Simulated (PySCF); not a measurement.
# Basis-set dependence of population analyses: `BBC1C=C1`

Species: C3H6B2.
Bonds: B1–B2, B2–C3, C3–C4, C4–C5 (double), C3–C5. Hydrogens: H6, H7 on B1; H8 on B2; H9 on C3; H10 on C4; H11 on C5.

PBE0 throughout (PySCF), one geometry, spherical d and f functions. The structure is a single PBE0-D3(BJ)/def2-SVP conformer in the gas phase; no vibrational or solvent corrections. Atoms taken as equivalent share a column and are averaged. The first 7 of 8 kinds of atom are listed.

Mulliken charges (e):

| basis | functions | B1 | B2 | C3 | C4/C5 | H6/H7 | H8 | H9 |
| --- | --- | --- | --- | --- | --- | --- | --- | --- |
| STO-3G | 31 | +0.059 | +0.117 | -0.170 | -0.087 | -0.041 | -0.047 | +0.063 |
| 6-31G | 57 | -0.020 | +0.244 | -0.424 | -0.139 | -0.022 | -0.036 | +0.160 |
| pcSseg-0 | 57 | -0.102 | +0.299 | -0.733 | -0.195 | +0.042 | +0.050 | +0.251 |
| 6-31G* | 82 | -0.085 | +0.163 | -0.332 | -0.144 | +0.005 | -0.015 | +0.158 |
| cc-pVDZ | 100 | -0.051 | +0.072 | -0.061 | -0.010 | -0.003 | -0.017 | +0.022 |
| def2-SVP | 100 | -0.028 | +0.064 | -0.136 | -0.024 | -0.004 | -0.016 | +0.055 |
| aug-cc-pVDZ | 169 | -1.379 | -0.347 | +0.511 | +0.376 | +0.617 | +0.554 | -0.540 |
| 6-311+G(2d,p) | 171 | +0.024 | -0.028 | +0.030 | -0.200 | +0.004 | -0.008 | +0.100 |
| def2-TZVP | 191 | -0.111 | +0.041 | -0.240 | -0.103 | +0.027 | +0.020 | +0.100 |
| cc-pVTZ | 234 | -0.136 | +0.038 | -0.114 | -0.128 | +0.033 | +0.017 | +0.097 |
| IGLO-III | 235 | +0.055 | +0.156 | -0.244 | -0.082 | -0.045 | -0.057 | +0.103 |

IAO charges (e):

```tsv
basis	functions	B1	B2	C3	C4/C5	H6/H7	H8	H9
STO-3G	31	-0.023	+0.028	-0.252	-0.105	+0.011	+0.017	+0.109
6-31G	57	-0.080	+0.009	-0.250	-0.128	+0.032	+0.026	+0.121
pcSseg-0	57	-0.086	+0.003	-0.258	-0.121	+0.036	+0.030	+0.125
6-31G*	82	-0.065	+0.011	-0.239	-0.121	+0.025	+0.021	+0.111
cc-pVDZ	100	-0.081	+0.002	-0.239	-0.122	+0.032	+0.027	+0.113
def2-SVP	100	-0.071	+0.001	-0.235	-0.117	+0.029	+0.024	+0.110
aug-cc-pVDZ	169	-0.081	+0.003	-0.246	-0.127	+0.033	+0.027	+0.117
6-311+G(2d,p)	171	-0.080	+0.004	-0.249	-0.126	+0.032	+0.027	+0.118
def2-TZVP	191	-0.081	+0.004	-0.248	-0.126	+0.032	+0.027	+0.118
cc-pVTZ	234	-0.082	+0.004	-0.248	-0.126	+0.033	+0.027	+0.118
IGLO-III	235	-0.081	+0.004	-0.249	-0.127	+0.033	+0.028	+0.119
```

Hirshfeld charges (e):

| basis | functions | B1 | B2 | C3 | C4/C5 | H6/H7 | H8 | H9 |
| --- | --- | --- | --- | --- | --- | --- | --- | --- |
| STO-3G | 31 | +0.109 | +0.087 | -0.074 | -0.028 | -0.064 | -0.070 | +0.001 |
| 6-31G | 57 | +0.082 | +0.070 | -0.105 | -0.035 | -0.053 | -0.060 | +0.020 |
| pcSseg-0 | 57 | +0.088 | +0.067 | -0.108 | -0.028 | -0.054 | -0.061 | +0.015 |
| 6-31G* | 82 | +0.084 | +0.068 | -0.106 | -0.034 | -0.054 | -0.060 | +0.019 |
| cc-pVDZ | 100 | +0.082 | +0.066 | -0.113 | -0.029 | -0.053 | -0.059 | +0.020 |
| def2-SVP | 100 | +0.082 | +0.067 | -0.115 | -0.028 | -0.053 | -0.059 | +0.020 |
| aug-cc-pVDZ | 169 | +0.083 | +0.073 | -0.126 | -0.037 | -0.052 | -0.054 | +0.026 |
| 6-311+G(2d,p) | 171 | +0.088 | +0.073 | -0.125 | -0.036 | -0.054 | -0.055 | +0.025 |
| def2-TZVP | 191 | +0.084 | +0.071 | -0.123 | -0.036 | -0.053 | -0.056 | +0.026 |
| cc-pVTZ | 234 | +0.083 | +0.071 | -0.120 | -0.034 | -0.053 | -0.057 | +0.025 |
| IGLO-III | 235 | +0.083 | +0.073 | -0.125 | -0.036 | -0.052 | -0.055 | +0.026 |

Which scheme is steadiest as the basis changes?

Largest range over the bases for any column: Hirshfeld 0.05 e, IAO 0.06 e, Mulliken 1.44 e. Hirshfeld charges move least and Mulliken charges most, counted in e. Without the minimal STO-3G basis the ranges are Hirshfeld 0.02, IAO 0.02, Mulliken 1.43 e.

How much do the charges still move between the two largest bases, cc-pVTZ and IGLO-III?

At most, over all atoms: Mulliken 0.191 e, IAO 0.001 e, Hirshfeld 0.005 e.

What do the same runs give for the total energy, the frontier levels and the dipole moment?

| basis | energy (Eh) | HOMO (eV) | LUMO (eV) | μ (D) |
| --- | --- | --- | --- | --- |
| STO-3G | -165.2194 | -5.55 | 1.79 | 1.40 |
| 6-31G | -167.2038 | -7.03 | -1.06 | 1.67 |
| pcSseg-0 | -166.8749 | -7.44 | -1.45 | 1.58 |
| 6-31G* | -167.2470 | -6.94 | -1.02 | 1.72 |
| cc-pVDZ | -167.2601 | -7.07 | -1.30 | 1.67 |
| def2-SVP | -167.1305 | -7.15 | -1.32 | 1.63 |
| aug-cc-pVDZ | -167.2668 | -7.16 | -1.47 | 1.59 |
| 6-311+G(2d,p) | -167.2939 | -7.17 | -1.47 | 1.59 |
| def2-TZVP | -167.3074 | -7.17 | -1.44 | 1.61 |
| cc-pVTZ | -167.3047 | -7.15 | -1.42 | 1.64 |
| IGLO-III | -167.3114 | -7.17 | -1.47 | 1.59 |

The dipole is fixed by the density alone, so its range of 0.32 D shows that the density itself changes with the basis, not only its division among atoms.

Cost: 11 timed runs behind this (inputs of 11 atoms) took 1.7 to 19 s of wall time each (median 5.7 s), on one thread of Arm Neoverse V2. Among them: PBE0/STO-3G NMR shielding, 1.7 s; PBE0/6-31G NMR shielding, 3.1 s; PBE0/def2-SVP NMR shielding, 5.4 s; PBE0/6-311+G(2d,p) NMR shielding, 12 s; PBE0/def2-TZVP NMR shielding, 14 s; PBE0/cc-pVTZ NMR shielding, 19 s. The times give a sense of scale, and aren't a controlled comparison. The hosts were shared with other jobs, which can slow a run.
